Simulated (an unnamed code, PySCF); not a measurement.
Energy difference R1 + R2 + R3 → P1, each structure at its B3LYP-D3(BJ)/def2-SVP stationary point, reached from a drawn start (curvature not checked).
R1, H6O7Si2 (SMILES O[Si](O)(O)O[Si](O)(O)O) (charge 0, multiplicity 1, Z-matrix in Å and degrees):
```
O
Si 1 1.6399
O 2 1.6437 1 116.37
H 3 0.9641 2 116.86 1 80.75
O 2 1.6491 1 108.71 3 121.66
H 5 0.9643 2 115.77 1 26.88
Si 1 1.6625 2 134.08 3 94.06
O 7 1.6466 1 105.16 2 -91.06
H 8 0.9640 7 115.74 1 -164.17
O 7 1.6482 8 115.47 9 76.69
H 10 0.9744 7 112.67 8 93.39
O 7 1.6499 8 108.01 9 -44.30
H 12 0.9643 7 114.74 8 152.02
O 2 1.6684 1 104.40 7 -21.76
H 14 0.9649 2 116.25 1 158.79
```
P1, FH9O8Si2 (SMILES F.O.O[Si](O)(O)O[Si](O)(O)O) (charge 0, multiplicity 1):
```xyz
20

O      2.81037    -0.87109    -0.03069
Si     1.19616    -1.03562     0.20358
O      0.69442    -2.51805    -0.27576
O      0.90144    -0.66783     1.79808
O      0.33006     0.13104    -0.62661
Si    -1.31894     0.20542    -0.97838
O     -1.51665     0.89529    -2.45358
O     -1.72965    -1.42442    -1.01211
O     -2.14897     1.02330     0.13412
H      3.19001    -1.31816    -0.79622
H     -0.23912    -2.50704    -0.56610
H      1.47014    -1.09482     2.45112
H     -1.20804     0.39695    -3.21865
H     -2.64431    -1.61977    -0.77079
H     -1.62580     1.36573     0.92344
F      1.24139     2.45053    -0.01299
H      0.98661     1.61949    -0.40130
O     -0.49758     1.77682     2.00295
H     -0.03641     0.93576     2.18464
H      0.14525     2.25656     1.44516
```
R2, HF (SMILES F) (charge 0, multiplicity 1, Z-matrix in Å and degrees):
```
F
H 1 0.9248
```
R3: H2O (SMILES O), charge 0, multiplicity 1.

P less R. No zero-point or thermal terms. One arrangement of each flexible species, with no search for the lowest. No counterpoise correction.

The values were computed with the unnamed code with Gaussian orbitals; PySCF for the D3/D4 terms. All values are computed, each at the level named.

**Question.** One of these levels gives -106.8 kJ/mol for the reaction energy. Name it.
A) HF/cc-pV(T+d)Z
B) PBE-D4/def2-TZVPP
C) B3LYP-D3(BJ)/def2-TZVPP
D) BLYP/def2-TZVPP

**Answer.** B, PBE-D4/def2-TZVPP. The others give -34.5 (HF/cc-pV(T+d)Z), -70.6 (BLYP/def2-TZVPP), -98.3 (B3LYP-D3(BJ)/def2-TZVPP)
